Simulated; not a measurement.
Reactions of ClH6InO2Si2 (`[SiH3][O][In]([Cl])[O][SiH3]`).

Computed with an electronic-structure code on PBE0-D4/def2-TZVP structures; ΔE is electronic, products minus reactants. CBS: MP2 limit from def2 TZ/QZ plus the TZ coupled-cluster correction, frozen cores. Functionals use def2-TZVPP. def2 core potentials past Kr. For In, Se outer-core shells are correlated without core-valence functions, which leaves a few kJ/mol of doubt a bond. Scalar relativity is left out up to krypton. Each species was taken in one conformer, which may not be the lowest.

| reaction | CCSD(T)/CBS(def2) (kJ/mol) |
| --- | --- |
| `[SiH3][O][In]([Cl])[O][SiH3]` + `C[SeH]` → `C[Se][SiH3]` + `[OH][In]([Cl])[O][SiH3]` | 40 |
| `[SiH3][O][In]([Cl])[O][SiH3]` + `NB(O)O[SiH3]` → `NB(O[SiH3])O[SiH3]` + `[OH][In]([Cl])[O][SiH3]` | ? |
| `[SiH3][O][In]([Cl])[O][SiH3]` + `SC1=N[SiH2]1` → `[SiH3][O][In]([SH])[Cl]` + `[SiH3]OC1=N[SiH2]1` | -38 |
| `[SiH3][O][In]([Cl])[O][SiH3]` + `CC(C)S` → `[SiH3][O][In]([SH])[Cl]` + `CC(C)O[SiH3]` | ? |
| `[SiH3][O][In]([Cl])[O][SiH3]` + `[AlH2][SeH]` → `[AlH2][Se][SiH3]` + `[OH][In]([Cl])[O][SiH3]` | 35 |
| `[SiH3][O][In]([Cl])[O][SiH3]` + `[OH][In]([SH])[O][SiH3]` → `[SiH3][O][In]([SH])[O][SiH3]` + `[OH][In]([Cl])[O][SiH3]` | -1 |
| `[SiH3][O][In]([Cl])[O][SiH3]` + `O[CH2][ZnH]` → `[SiH3]O[CH2][ZnH]` + `[OH][In]([Cl])[O][SiH3]` | 5 |

(1) Fill in the missing values. (Best estimate.)

Largest T1 diagnostic: 0.016, for `SC1=N[SiH2]1`.

## Answers

(1) The calculation gave: `[SiH3][O][In]([Cl])[O][SiH3]` + `NB(O)O[SiH3]` → `NB(O[SiH3])O[SiH3]` + `[OH][In]([Cl])[O][SiH3]`: +12.2 kJ/mol; `[SiH3][O][In]([Cl])[O][SiH3]` + `CC(C)S` → `[SiH3][O][In]([SH])[Cl]` + `CC(C)O[SiH3]`: -26.9 kJ/mol.

Wall-clock times of runs on species here (5 to 15 atoms): PBE0-D4/def2-TZVPP single point (17 runs), 1.4 to 18 s each on 2 to 4 threads, plus one NVIDIA H100 GPU for 2 of the runs; PBE0-D4/def2-TZVP vibrational analysis (12 runs), 34 s to 4.5 min each on 2 to 4 threads. They ran on various AMD EPYC, Arm Neoverse and Intel Xeon processors (where recorded). Some hosts and some GPUs were shared, so the times are rough. The program was a development build.
